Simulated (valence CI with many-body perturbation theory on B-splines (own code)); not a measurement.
E1 transitions of Ts LXXXV

Method: configuration interaction combined with many-body perturbation theory (CI+MBPT): five valence electrons over a frozen Dirac-Fock core [Ar] 3d10, radial functions for each j: 9 s, 9 p, 8 d, 6 f, 3 g, 1 h, with the one-electron correlation potential Σ1, the two-electron term Σ2, the three-electron term Σ3, Breit, model QED; selected CI, second order for the rest (own B-spline code, finite nucleus).

No measured spectrum was set against this ion. As an estimate, large intervals hold to a few tenths of a per cent, small ones and those within an open d or f shell to about a per cent. Among the levels kept, up to 630 cm⁻¹ of a level comes from second order outside the variational space, and about a tenth of that is noise between levels of different J, which matters for small intervals. The start configuration was taken from a lighter ion of the sequence.

Lines 201 to 250 of 252 in falling wavelength, among levels below 159.78 Ry, chosen from the strongest by gf and those to the six lowest levels. Wavelengths and rates use the calculated energies. Electric multipoles are in the length gauge, E1 and E2 with the static RPA response of the core. Weak lines are less certain than strong ones. Lines between different terms over intervals too small for the method are left out, as are lines whose strength nearly cancels. Where a level lies close to another of its J and parity, the split of strength between their lines is uncertain. The highest levels of a list are the least certain.

Levels are named by their leading jj configuration (3d3/2^4 stands for four electrons in 3d with j = 3/2), which in mixed levels can hold well under half, so a name can repeat and another be missing. Letters in brackets count levels of one name in rising energy.

| λ vac (Å) | Upper | Lower | A (s⁻¹) | S (a.u.) with core polarisation | S without |
| --- | --- | --- | --- | --- | --- |
| 8.382 | (4s 4p1/2^2 4p3/2 4d3/2) J=3/2 [b] | (4s^2 4p1/2^2 4d3/2) J=3/2 | 2.49e+13 | 2.89e-02 | 3.01e-02 |
| 8.355 | (4s 4p1/2^2 4p3/2^2) J=1/2 | (4s^2 4p1/2^2 4p3/2) J=3/2 | 2.42e+13 | 1.39e-02 | 1.45e-02 |
| 8.348 | (4s 4p1/2^2 4p3/2^2) J=3/2 | (4s^2 4p1/2^2 4p3/2) J=3/2 | 4.57e+13 | 5.25e-02 | 5.47e-02 |
| 8.343 | (4s 4p1/2^2 4p3/2 4d3/2) J=5/2 [b] | (4s^2 4p1/2^2 4d3/2) J=3/2 | 4.71e+13 | 8.10e-02 | 8.44e-02 |
| 8.339 | (4s 4p1/2^2 4p3/2 4d5/2) J=3/2 [b] | (4s^2 4p1/2^2 4d5/2) J=5/2 | 2.84e+13 | 3.25e-02 | 3.39e-02 |
| 8.331 | (4s 4p1/2^2 4p3/2 4d3/2) J=1/2 [b] | (4s^2 4p1/2^2 4d3/2) J=3/2 | 3.88e+13 | 2.21e-02 | 2.30e-02 |
| 8.313 | (4s 4p1/2^2 4p3/2 4d5/2) J=5/2 [b] | (4s^2 4p1/2^2 4d5/2) J=5/2 | 2.52e+13 | 4.29e-02 | 4.47e-02 |
| 8.042 | (4s^2 4p1/2 4d3/2 4d5/2) J=7/2 [a] | (4s^2 4p1/2^2 4d5/2) J=5/2 | 4.60e+10 | 9.44e-05 | 9.83e-05 |
| 8.023 | (4s^2 4p1/2 4d3/2 4d5/2) J=5/2 [a] | (4s^2 4p1/2^2 4d5/2) J=5/2 | 1.96e+12 | 3.00e-03 | 3.14e-03 |
| 8.014 | (4s^2 4p1/2 4p3/2 4d3/2) J=5/2 [a] | (4s^2 4p1/2^2 4p3/2) J=3/2 | 6.16e+09 | 9.39e-06 | 9.89e-06 |
| 8.002 | (4s^2 4p1/2 4p3/2 4d3/2) J=3/2 [a] | (4s^2 4p1/2^2 4p3/2) J=3/2 | 3.61e+12 | 3.66e-03 | 3.82e-03 |
| 8.001 | (4s^2 4p1/2 4p3/2 4d3/2) J=1/2 [a] | (4s^2 4p1/2^2 4p3/2) J=3/2 | 8.72e+08 | 4.41e-07 | 4.83e-07 |
| 7.990 | (4s^2 4p1/2 4d3/2 4d5/2) J=3/2 [a] | (4s^2 4p1/2^2 4d5/2) J=5/2 | 9.47e+11 | 9.53e-04 | 9.96e-04 |
| 7.978 | (4s^2 4p1/2 4d3/2^2) J=5/2 | (4s^2 4p1/2^2 4d3/2) J=3/2 | 2.90e+13 | 4.36e-02 | 4.56e-02 |
| 7.907 | (4s^2 4p1/2 4p3/2 4f5/2) J=7/2 [a] | (4s^2 4p1/2^2 4d5/2) J=5/2 | 8.86e+09 | 1.73e-05 | 1.81e-05 |
| 7.906 | (4s^2 4p1/2 4p3/2 4f5/2) J=5/2 [a] | (4s^2 4p1/2^2 4d5/2) J=5/2 | 3.42e+10 | 5.00e-05 | 5.25e-05 |
| 7.895 | (4s^2 4p1/2 4p3/2 4f5/2) J=3/2 [a] | (4s^2 4p1/2^2 4d5/2) J=5/2 | 4.71e+11 | 4.58e-04 | 4.78e-04 |
| 7.892 | (4s^2 4p1/2 4p3/2 4f5/2) J=7/2 [b] | (4s^2 4p1/2^2 4d5/2) J=5/2 | 4.62e+13 | 8.97e-02 | 9.38e-02 |
| 7.879 | (4s^2 4p1/2 4p3/2 4f5/2) J=5/2 [b] | (4s^2 4p1/2^2 4d5/2) J=5/2 | 3.10e+13 | 4.49e-02 | 4.69e-02 |
| 7.819 | (4s^2 4p1/2 4p3/2 4f5/2) J=3/2 [b] | (4s^2 4p1/2^2 4d5/2) J=5/2 | 1.69e+13 | 1.59e-02 | 1.66e-02 |
| 7.818 | (4s^2 4p1/2 4p3/2 4d3/2) J=5/2 [b] | (4s^2 4p1/2^2 4p3/2) J=3/2 | 7.55e+13 | 1.07e-01 | 1.12e-01 |
| 7.798 | (4s^2 4p1/2 4p3/2 4d3/2) J=3/2 [b] | (4s^2 4p1/2^2 4p3/2) J=3/2 | 1.11e+14 | 1.04e-01 | 1.09e-01 |
| 7.798 | (4s^2 4p1/2 4d3/2^2) J=1/2 | (4s^2 4p1/2^2 4d3/2) J=3/2 | 7.22e+13 | 3.38e-02 | 3.54e-02 |
| 7.790 | (4s^2 4p1/2 4p3/2 4d3/2) J=1/2 [b] | (4s^2 4p1/2^2 4p3/2) J=3/2 | 8.73e+13 | 4.07e-02 | 4.26e-02 |
| 7.786 | (4s^2 4p1/2 4d3/2 4d5/2) J=5/2 [b] | (4s^2 4p1/2^2 4d5/2) J=5/2 | 6.43e+13 | 8.99e-02 | 9.40e-02 |
| 7.775 | (4s^2 4p1/2 4d3/2 4d5/2) J=3/2 [b] | (4s^2 4p1/2^2 4d5/2) J=5/2 | 7.93e+13 | 7.36e-02 | 7.69e-02 |
| 7.758 | (4s^2 4p1/2 4d3/2^2) J=3/2 | (4s^2 4p1/2^2 4d3/2) J=3/2 | 1.38e+14 | 1.27e-01 | 1.33e-01 |
| 7.729 | (4s^2 4p1/2 4d3/2 4d5/2) J=7/2 [b] | (4s^2 4p1/2^2 4d5/2) J=5/2 | 4.56e+13 | 8.30e-02 | 8.68e-02 |
| 7.392 | (4s 4p1/2^2 4p3/2 4d5/2) J=5/2 [a] | (4s^2 4p1/2^2 4d3/2) J=3/2 | 3.69e+07 | 4.41e-08 | 4.51e-08 |
| 7.340 | (4s 4p1/2^2 4p3/2 4d5/2) J=3/2 [a] | (4s^2 4p1/2^2 4d3/2) J=3/2 | 5.63e+11 | 4.39e-04 | 4.58e-04 |
| 7.255 | (4s 4p1/2^2 4p3/2 4d5/2) J=1/2 | (4s^2 4p1/2^2 4d3/2) J=3/2 | 1.16e+11 | 4.37e-05 | 4.49e-05 |
| 7.240 | (4s 4p1/2^2 4p3/2 4d5/2) J=3/2 [b] | (4s^2 4p1/2^2 4d3/2) J=3/2 | 4.30e+09 | 3.22e-06 | 3.35e-06 |
| 7.221 | (4s 4p1/2^2 4p3/2 4d5/2) J=5/2 [b] | (4s^2 4p1/2^2 4d3/2) J=3/2 | 8.96e+09 | 9.99e-06 | 1.05e-05 |
| 7.001 | (4s^2 4p1/2 4d3/2 4d5/2) J=5/2 [a] | (4s^2 4p1/2^2 4d3/2) J=3/2 | 2.55e+09 | 2.59e-06 | 2.72e-06 |
| 6.998 | (4s^2 4p1/2 4p3/2 4d5/2) J=3/2 [a] | (4s^2 4p1/2^2 4p3/2) J=3/2 | 6.71e+10 | 4.54e-05 | 4.71e-05 |
| 6.983 | (4s^2 4p1/2 4p3/2 4d5/2) J=5/2 [a] | (4s^2 4p1/2^2 4p3/2) J=3/2 | 6.27e+10 | 6.32e-05 | 6.61e-05 |
| 6.975 | (4s^2 4p1/2 4d3/2 4d5/2) J=3/2 [a] | (4s^2 4p1/2^2 4d3/2) J=3/2 | 4.90e+10 | 3.29e-05 | 3.44e-05 |
| 6.963 | (4s^2 4p1/2 4d3/2 4d5/2) J=1/2 | (4s^2 4p1/2^2 4d3/2) J=3/2 | 2.44e+06 | 8.11e-10 | 9.20e-10 |
| 6.922 | (4s^2 4p1/2 4p3/2 4d5/2) J=5/2 [b] | (4s^2 4p1/2^2 4p3/2) J=3/2 | 4.84e+09 | 4.76e-06 | 5.06e-06 |
| 6.911 | (4s^2 4p1/2 4p3/2 4f5/2) J=5/2 [a] | (4s^2 4p1/2^2 4d3/2) J=3/2 | 2.99e+08 | 2.93e-07 | 3.13e-07 |
| 6.903 | (4s^2 4p1/2 4p3/2 4f5/2) J=3/2 [a] | (4s^2 4p1/2^2 4d3/2) J=3/2 | 3.87e+09 | 2.51e-06 | 2.63e-06 |
| 6.891 | (4s^2 4p1/2 4p3/2 4f5/2) J=5/2 [b] | (4s^2 4p1/2^2 4d3/2) J=3/2 | 2.77e+10 | 2.69e-05 | 2.80e-05 |
| 6.886 | (4s^2 4p1/2 4p3/2 4d5/2) J=3/2 [b] | (4s^2 4p1/2^2 4p3/2) J=3/2 | 1.25e+11 | 8.06e-05 | 8.39e-05 |
| 6.880 | (4s^2 4p1/2 4p3/2 4d5/2) J=1/2 | (4s^2 4p1/2^2 4p3/2) J=3/2 | 2.15e+11 | 6.92e-05 | 7.16e-05 |
| 6.845 | (4s^2 4p1/2 4p3/2 4f5/2) J=3/2 [b] | (4s^2 4p1/2^2 4d3/2) J=3/2 | 1.09e+09 | 6.92e-07 | 7.47e-07 |
| 6.824 | (4s^2 4p1/2 4p3/2 4f5/2) J=1/2 | (4s^2 4p1/2^2 4d3/2) J=3/2 | 5.41e+09 | 1.70e-06 | 1.92e-06 |
| 6.820 | (4s^2 4p1/2 4d3/2 4d5/2) J=5/2 [b] | (4s^2 4p1/2^2 4d3/2) J=3/2 | 3.72e+09 | 3.49e-06 | 3.65e-06 |
| 6.811 | (4s^2 4p1/2 4d3/2 4d5/2) J=3/2 [b] | (4s^2 4p1/2^2 4d3/2) J=3/2 | 1.85e+10 | 1.16e-05 | 1.20e-05 |
| 5.923 | (4s 4p1/2^2 4d3/2^2) J=3/2 | (4s^2 4p1/2^2 4p3/2) J=3/2 | 8.00e+07 | 3.28e-08 | 3.75e-08 |
| 5.893 | (4s 4p1/2^2 4d3/2^2) J=5/2 | (4s^2 4p1/2^2 4p3/2) J=3/2 | 4.03e+10 | 2.44e-05 | 2.57e-05 |

The run behind this took 5.6 min (wall time) on one thread of Intel Xeon Platinum 8259CL (Skylake/Cascade Lake). The host was shared with other jobs.
